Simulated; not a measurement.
Cost and result for the atomization energy of C$_{4}$H$_{9}$Al, SMILES `CC/C=[CH]/[AlH2]` (14 atoms, 13 bonds).

Z-matrix (Å, degrees):
```
C
C 1 1.525
H 1 1.092 2 111.0
H 1 1.092 2 110.9 3 -120.2
H 1 1.093 2 111.1 3 120.0
C 2 1.493 1 112.2 3 -177.7
H 2 1.094 1 110.5 3 59.7
H 2 1.098 1 108.8 3 -57.4
C 6 1.340 2 126.5 1 -120.5
H 6 1.093 2 114.4 1 58.6
Al 9 1.929 6 119.9 2 179.2
H 9 1.092 6 116.3 2 -0.7
H 11 1.589 9 122.2 6 -179.8
H 11 1.590 9 117.2 6 0.1
```

The species carries charge 0 and has multiplicity 1. All single points use the PBE0-D4/def2-TZVP geometry. It is one conformer, not always the lowest. Program: an electronic-structure code. All runs use 4 threads of an Arm Neoverse V1 on a shared host. Times are those of one run each, without the atoms' runs, and a repeat can differ threefold. Electronic energies, without spin–orbit coupling; frozen cores. CCSD(T)/CBS adds CCSD(T) − MP2 in def2-TZVPP to the MP2 limit, and its time is that of the two runs behind it. T1 = 0.010. B3LYP takes the VWN-RPA correlation (the form of Gaussian; ORCA's B3LYP/G).

CCSD(T)/CBS is a level of theory with its own doubt, some kJ/mol a heavy atom from the limit and from the frozen cores, so smaller differences don't rank the functionals.

```tsv
level	functions	wall time	atomization (kJ/mol)	difference from CCSD(T)/CBS	per bond
PBE-D4/def2-TZVPP (with forces)	292	3.2 s	5339.8	76.8	5.9
PBE0-D4/def2-TZVPP	292	3.4 s	5284.6	21.6	1.7
B3LYP-D4/def2-TZVPP (with forces)	292	6 s	5270.9	7.9	0.6
r2SCAN-D4/def2-TZVPP (with forces)	292	6.5 s	5277.9	14.9	1.1
B2PLYP/def2-TZVPP	292	7 s	5217.1	-45.9	-3.5
ωB97X-V/def2-TZVPP	292	9.5 s	5271.4	8.4	0.6
ωB97M-V/def2-TZVPP (with forces)	292	14 s	5276.7	13.7	1.1
MP2/def2-QZVPP	568	33 s	5262.5	-0.5	0.0
CCSD(T)/def2-TZVPP	292	3.8 min	5151.2	-111.8	-8.6
CCSD(T)/CBS(def2)	–	4.4 min	5263.0	0.0	0.0
```

The D4 term adds +40.6 kJ/mol with B3LYP and +21.5 kJ/mol with PBE0; it sums over pairs of atoms, weighted by their polarisabilities, and B3LYP, whose exchange is more repulsive, gets the larger term. From PBE to PBE0 (25 % exact exchange), in def2-TZVPP and without D4, the atomization energy moves by −51.2 kJ/mol: exact exchange takes away binding that semilocal exchange gives to molecules. In def2-TZVPP, CCSD(T) changes the Hartree–Fock value by +1150.0 kJ/mol (the triples alone add +63.6 kJ/mol) and MP2 changes it by +1195.4 kJ/mol; breaking electron pairs costs correlation energy, which Hartree–Fock lacks.
